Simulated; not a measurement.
Candidate structures and what became of them. Ga(CH3)(OH)2. Multiplicity 1 throughout.

Each start was first relaxed at a cheaper level, as named. Atoms are numbered as in the pre-relaxed start A:

```xyz
9

Ga    -0.6487     0.0000     0.0346
C      1.3055     0.0000    -0.0868
H      1.7378     0.0000     0.9164
H      1.6632    -0.8872    -0.6109
H      1.6632     0.8872    -0.6109
O     -1.6758     1.4570     0.1071
H     -1.1848     2.2796     0.0717
O     -1.6758    -1.4570     0.1071
H     -1.1848    -2.2796     0.0717
```
Charge 0, spin multiplicity 1.

The numbers are results of frozen-core MP2/def2-TZVP, restricted, not measurements.

```tsv
	start	first stationary point	final structure	point group	ΔE (kcal/mol)
A	trigonal pyramidal; pre-relaxed with PBE0/def2-TZVP	not proven a minimum	same bonds, trigonal planar; against B: another conformation, H–O–Ga–O torsions 180° against 0/180°	Cs	2.1
B	T-shaped; pre-relaxed with PBE0/def2-TZVP	minimum	same bonds, trigonal planar	Cs	0.0
C	trigonal planar; pre-relaxed with PBE0/def2-TZVP	very flat minimum	same bonds, trigonal planar; against B: another conformation, H–O–Ga–O torsions 1° against 0/180°	Cs	0.5
```

ΔE is the electronic energy of the final structure above the lowest one found. Bonds are judged by distance (1.2 times the sum of covalent radii, 1.32 for bridging hydrogen, 1.5 where pieces are held stiffly; atoms across a flat four-ring of two O, N, S or halogen bridges, and doubly bridged s-block atoms, are not joined). These are local relaxations, not a global search.
